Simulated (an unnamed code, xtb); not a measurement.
System: MgF2, charge 0, multiplicity 1. SMILES: [F][Mg][F]

Atoms: Mg1, F2, F3. Bonds: Mg1-F2, Mg1-F3.

Optimised bond lengths (Å) and angles (degrees) at several levels: GFN1-xTB with xtb; SVWN5/def2-TZVP with the unnamed code; r2SCAN/def2-TZVP with the unnamed code; B3LYP-D3(BJ)/def2-TZVP with the unnamed code; PBE0/def2-TZVP with the unnamed code; wB97X-V/def2-TZVP with the unnamed code; MP2/def2-TZVP with the unnamed code.

| coordinate | GFN1-xTB | SVWN5/def2-TZVP | r2SCAN/def2-TZVP | B3LYP-D3(BJ)/def2-TZVP | PBE0/def2-TZVP | wB97X-V/def2-TZVP | MP2/def2-TZVP |
|---|---|---|---|---|---|---|---|
| Mg1-F2 | 1.677 | 1.741 | 1.749 | 1.751 | 1.746 | 1.752 | 1.759 |
| F2-Mg1-F3 | 180.0 | 180.0 | 180.0 | 180.0 | 180.0 | 180.0 | 180.0 |
